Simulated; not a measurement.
Cost and result for the atomization energy of C$_{5}$H$_{14}$ClNO$_{2}$Si, SMILES `CCN(C)[Si](Cl)(OC)OC` (24 atoms, 23 bonds).

```
atom    x (Å)    y (Å)    z (Å)
  C1  -2.7259  -1.0546  -0.0396
  C2  -1.6167  -0.4983   0.8397
  N3  -0.7516   0.4652   0.1811
  C4  -1.3570   1.7522  -0.0851
 Si5   0.6656   0.0229  -0.6293
 Cl6   0.4179  -0.3584  -2.6381
  O7   1.7480   1.2403  -0.6325
  C8   2.2366   1.8201   0.5596
  O9   1.1999  -1.3313   0.0926
 C10   2.2191  -2.1746  -0.3971
 H11  -3.3885  -0.2673  -0.4057
 H12  -3.3368  -1.7650   0.5230
 H13  -2.3088  -1.5737  -0.9058
 H14  -0.9952  -1.3170   1.2064
 H15  -2.0528  -0.0133   1.7232
 H16  -0.6200   2.4365  -0.5101
 H17  -2.1943   1.6932  -0.7910
 H18  -1.7310   2.1954   0.8458
 H19   1.4199   2.1751   1.1968
 H20   2.8673   2.6677   0.2876
 H21   2.8357   1.1045   1.1318
 H22   3.1718  -1.6418  -0.4769
 H23   1.9599  -2.5760  -1.3808
 H24   2.3371  -3.0017   0.3041
```

The species carries charge 0 and has multiplicity 1. All single points use the PBE0-D4/def2-TZVP geometry. It is one conformer, not always the lowest. Program: an electronic-structure code. All runs use 6 threads of an AMD EPYC 7R13 on a shared host and a share of an NVIDIA H100 80 GB. Times are those of one run each, without the atoms' runs, and a repeat can differ threefold. Electronic energies, without spin–orbit coupling; frozen cores. CCSD(T)/CBS adds CCSD(T) − MP2 in def2-TZVPP to the MP2 limit, and its time is that of the two runs behind it. T1 = 0.010. B3LYP takes the VWN-RPA correlation (the form of Gaussian; ORCA's B3LYP/G).

CCSD(T)/CBS is a level of theory with its own doubt, some kJ/mol a heavy atom from the limit and from the frozen cores, so smaller differences don't rank the functionals.

```
                             level  functions  wall time  atomization (kcal/mol)  difference from CCSD(T)/CBS  per bond
            LDA (SPW92)/def2-TZVPP        528      4.7 s                  2584.0                        321.9      14.0
                  CCSD(T)/def2-SVP        218      5.5 s                  2139.3                       -122.8      -5.3
                PBE0-D4/def2-TZVPP        528      6.5 s                  2265.9                          3.8       0.2
               BHLYP-D4/def2-TZVPP        528        7 s                  2200.7                        -61.4      -2.7
                 B97M-V/def2-TZVPP        528        8 s                  2263.1                          1.0       0.0
             r2SCANh-D4/def2-TZVPP        528        9 s                  2251.3                        -10.8      -0.5
           CAM-B3LYP-D4/def2-TZVPP        528        9 s                  2273.2                         11.1       0.5
r2SCAN-D4/def2-TZVPP (with forces)        528       11 s                  2263.5                          1.4       0.1
 B3LYP-D4/def2-TZVPP (with forces)        528       11 s                  2260.4                         -1.7      -0.1
  ωB97M-V/def2-TZVPP (with forces)        528       12 s                  2269.3                          7.2       0.3
                    MP2/def2-QZVPP       1016       21 s                  2275.5                         13.4       0.6
                CCSD(T)/def2-TZVPP        528       42 s                  2204.3                        -57.8      -2.5
                 CCSD(T)/CBS(def2)          –       63 s                  2262.1                          0.0       0.0
```

At CCSD(T), def2-SVP lies −122.8 kcal/mol from the extrapolated value and def2-TZVPP −57.8 kcal/mol: correlation converges slowly with the basis, and small sets miss more of it in the bonded molecule than in its fragments. In def2-TZVPP, CCSD(T) changes the Hartree–Fock value by +551.1 kcal/mol (the triples alone add +31.7 kcal/mol) and MP2 by +587.9 kcal/mol; breaking electron pairs costs correlation energy, which Hartree–Fock lacks. From PBE to PBE0 (25 % exact exchange), in def2-TZVPP and without D4, the atomization energy moves by −33.2 kcal/mol: exact exchange takes away binding that semilocal exchange gives to molecules.
